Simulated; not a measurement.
Co(sacsac)3 (C₁₅H₂₁CoS₆): single points at one geometry.

```yaml
crystal:
  periodic: [false, false, false]
  atoms:
    - {symbol: Co, position_ang: [0.033463, 0.043971, -0.040454]}
    - {symbol: S, position_ang: [-0.429932, 0.354984, 2.134204]}
    - {symbol: C, position_ang: [0.933154, 0.568254, 3.127202]}
    - {symbol: C, position_ang: [0.594335, 0.732306, 4.594009]}
    - {symbol: C, position_ang: [2.294303, 0.599388, 2.779295]}
    - {symbol: C, position_ang: [2.938901, 0.479988, 1.535713]}
    - {symbol: C, position_ang: [4.452315, 0.539814, 1.539821]}
    - {symbol: S, position_ang: [2.269239, 0.248513, -0.007851]}
    - {symbol: H, position_ang: [1.178247, 1.561225, 5.043962]}
    - {symbol: H, position_ang: [-0.483887, 0.926908, 4.746748]}
    - {symbol: H, position_ang: [0.855492, -0.195090, 5.147753]}
    - {symbol: H, position_ang: [2.978589, 0.750598, 3.632828]}
    - {symbol: H, position_ang: [4.806526, 1.427482, 2.103710]}
    - {symbol: H, position_ang: [4.865179, 0.579782, 0.514680]}
    - {symbol: H, position_ang: [4.866704, -0.358720, 2.045500]}
    - {symbol: S, position_ang: [-2.146879, -0.440101, -0.270147]}
    - {symbol: C, position_ang: [-3.152796, 0.910534, -0.501964]}
    - {symbol: C, position_ang: [-4.621841, 0.559775, -0.613650]}
    - {symbol: C, position_ang: [-2.813778, 2.271624, -0.588170]}
    - {symbol: C, position_ang: [-1.571519, 2.926325, -0.520376]}
    - {symbol: C, position_ang: [-1.586594, 4.436969, -0.628722]}
    - {symbol: S, position_ang: [-0.018108, 2.272823, -0.308180]}
    - {symbol: H, position_ang: [-5.095253, 1.107034, -1.454605]}
    - {symbol: H, position_ang: [-4.774537, -0.526100, -0.759494]}
    - {symbol: H, position_ang: [-5.153219, 0.857824, 0.315786]}
    - {symbol: H, position_ang: [-3.675125, 2.946273, -0.739321]}
    - {symbol: H, position_ang: [-2.163110, 4.758180, -1.520962]}
    - {symbol: H, position_ang: [-0.564838, 4.854863, -0.694845]}
    - {symbol: H, position_ang: [-2.085009, 4.877275, 0.261482]}
    - {symbol: S, position_ang: [0.290141, -2.120934, 0.495106]}
    - {symbol: C, position_ang: [0.491496, -3.162128, -0.833604]}
    - {symbol: C, position_ang: [0.623759, -4.620160, -0.446009]}
    - {symbol: C, position_ang: [0.536278, -2.859791, -2.205147]}
    - {symbol: C, position_ang: [0.436732, -1.636751, -2.891223]}
    - {symbol: C, position_ang: [0.502405, -1.692649, -4.403391]}
    - {symbol: S, position_ang: [0.226151, -0.068459, -2.274336]}
    - {symbol: H, position_ang: [1.440083, -5.108186, -1.017030]}
    - {symbol: H, position_ang: [0.818950, -4.740890, 0.636184]}
    - {symbol: H, position_ang: [-0.316964, -5.161345, -0.685237]}
    - {symbol: H, position_ang: [0.676655, -3.737814, -2.860248]}
    - {symbol: H, position_ang: [1.397553, -2.259568, -4.733507]}
    - {symbol: H, position_ang: [0.535406, -0.682167, -4.851435]}
    - {symbol: H, position_ang: [-0.388649, -2.221858, -4.804064]}
basis:
  gaussian: {orbitals: def2-SVP, fitting: {mean_field: def2-universal-jkfit}, initial_orbitals: start.molden}
hamiltonian: {xc: pbe0, dispersion: d4}
scf: {omitted_lower_state_checks: [starts]}
output: {orbitals: {seedname: orbitals}}
```

The file start.molden holds the orbitals of an earlier run on this structure, at another level or in another basis.

```sh
$ dft run in.yaml --threads 2 --pin off --events-out ev --progress --plain --max-ram 20480MiB --backend cuda --devices 0, --max-vram 18GiB
```

Output, abridged:

```
Functional definition: PBE0
2535 factors; integrals over basis functions are off by at most 2.4e-1 eV
mean field evaluation 1: about -118454.6190 eV, gradient 1.5e1 eV
mean field evaluation 2: about -118455.2503 eV, gradient 6.8e-1 eV
mean field evaluation 4: about -118455.2514 eV, gradient 7.4e-2 eV
mean field -118455.25146157 eV, -4353.1501993596 hartree, gradient 4.1e-5 eV, S^2 0.000000; 0 other end points of the search recorded, 0 dependent functions left out
reference -118455.25153052 eV, -4353.1502018932 hartree; 117, 117 occupied and 337, 337 virtual orbitals, 2535 factors
Total energy: -118457.18725250 eV, -4353.2213383641 hartree
Checks for a lower state left out: starts
```

Run time 6 s (2 threads of AMD EPYC 7R13 on a shared host and a share (18 GiB) of an NVIDIA H100 80GB HBM3).

As the first input, with `gaussian: {orbitals: def2-TZVP, fitting: {mean_field: def2-universal-jkfit}, initial_orbitals: start.molden}`, `hamiltonian: {xc: {name: B3LYP}, dispersion: d4}` (abridged; 7 s):

```
Functional definition: B3LYP
mean field -118551.51965938 eV, -4356.6879903760 hartree, gradient 1.4e-5 eV, S^2 0.000000
Total energy: -118555.03189304 eV, -4356.8170625825 hartree
Checks for a lower state left out: starts
```

First input, but with `gaussian: {orbitals: 6-31G}`, `hamiltonian: {xc: hf}` (abridged; 5 s):

```
Functional definition: HF
mean field evaluation 16: about -118259.7915 eV, gradient 1.5e-5 eV
mean field -118259.79149399 eV, -4345.9671780386 hartree, gradient 1.5e-5 eV, S^2 0.000000
Total energy: -118259.79149399 eV, -4345.9671780386 hartree
Checks for a lower state left out: starts
```

As the first input, with `gaussian: {orbitals: def2-TZVP, fitting: {mean_field: def2-universal-jkfit}, initial_orbitals: start.molden}`, `hamiltonian: {xc: r2scan, dispersion: d4}` (abridged; 7 s):

```
Functional definition: r2SCAN
mean field -118535.32844762 eV, -4356.0929743188 hartree, gradient 2.1e-5 eV, S^2 0.000000
Total energy: -118535.96693915 eV, -4356.1164384498 hartree
Checks for a lower state left out: starts
```

First input, but with `gaussian: {orbitals: def2-TZVP, fitting: {mean_field: def2-universal-jkfit}, initial_orbitals: start.molden}`, `output: {forces: true, orbitals: {seedname: orbitals}}` (abridged; 11 s):

```
Functional definition: PBE0
mean field -118499.43533825 eV, -4354.7739268785 hartree, gradient 1.8e-5 eV, S^2 0.000000
Total energy: -118501.37113008 eV, -4354.8450659163 hartree
Atom 0 force    -0.022808    -0.039751     0.025224 eV/Å
Atom 1 force     0.683895     0.076405     0.376008 eV/Å
Atom 2 force     0.040465    -0.060127    -0.380005 eV/Å
Atom 3 force    -0.012480     0.021963     0.232544 eV/Å
Atom 4 force     0.018647     0.013526     0.043717 eV/Å
Atom 5 force    -0.376203    -0.052997    -0.056793 eV/Å
Atom 6 force     0.221488     0.008042     0.045139 eV/Å
Atom 7 force     0.219779     0.151383     0.728802 eV/Å
Atom 8 force    -0.263035    -0.391938    -0.246984 eV/Å
Atom 9 force     0.548785    -0.103512    -0.121949 eV/Å
Atom 10 force    -0.108947     0.431001    -0.307028 eV/Å
Atom 11 force    -0.333625    -0.070886    -0.413820 eV/Å
Atom 12 force    -0.206696    -0.418327    -0.262189 eV/Å
Atom 13 force    -0.252488    -0.019418     0.506870 eV/Å
Atom 14 force    -0.241759     0.423493    -0.235679 eV/Å
Atom 15 force    -0.383602     0.691215    -0.078644 eV/Å
Atom 16 force     0.376113     0.043901     0.053350 eV/Å
Atom 17 force    -0.232770    -0.011644    -0.019368 eV/Å
Atom 18 force    -0.042797     0.016493    -0.007330 eV/Å
Atom 19 force     0.061864    -0.374759     0.056015 eV/Å
Atom 20 force    -0.047931     0.222435    -0.015567 eV/Å
Atom 21 force    -0.741581     0.209502    -0.126809 eV/Å
Atom 22 force     0.258246    -0.246957     0.398110 eV/Å
Atom 23 force     0.121843     0.552917     0.077501 eV/Å
Atom 24 force     0.298803    -0.126787    -0.435939 eV/Å
Atom 25 force     0.420572    -0.330790     0.071928 eV/Å
Atom 26 force     0.268889    -0.191616     0.422915 eV/Å
Atom 27 force    -0.506005    -0.254936     0.034463 eV/Å
Atom 28 force     0.233609    -0.253754    -0.418715 eV/Å
Atom 29 force     0.064780    -0.407673    -0.675335 eV/Å
Atom 30 force    -0.056441     0.376748    -0.052302 eV/Å
Atom 31 force     0.019726    -0.231304     0.019018 eV/Å
Atom 32 force     0.008801    -0.046820    -0.016291 eV/Å
Atom 33 force    -0.049182     0.070549     0.373479 eV/Å
Atom 34 force     0.008999    -0.052933    -0.219768 eV/Å
Atom 35 force     0.137992    -0.739420    -0.197116 eV/Å
Atom 36 force    -0.386728     0.264988     0.257101 eV/Å
Atom 37 force    -0.102968     0.105681    -0.552400 eV/Å
Atom 38 force     0.439954     0.302972     0.097194 eV/Å
Atom 39 force    -0.066254     0.427442     0.320333 eV/Å
Atom 40 force    -0.421986     0.265180     0.195796 eV/Å
Atom 41 force    -0.016488    -0.498230     0.269866 eV/Å
Atom 42 force     0.419522     0.248744     0.234658 eV/Å
Dipole moment:    -0.035535    -0.044265     0.040679 e Å
Checks for a lower state left out: starts
```

Geometry: PBE-D4/def2-SVP.

The 6-31G sets use Cartesian d functions. B3LYP takes the VWN-RPA correlation. Single mean-field runs in def2-SVP, def2-TZVP are fitted with def2-universal-jkfit.
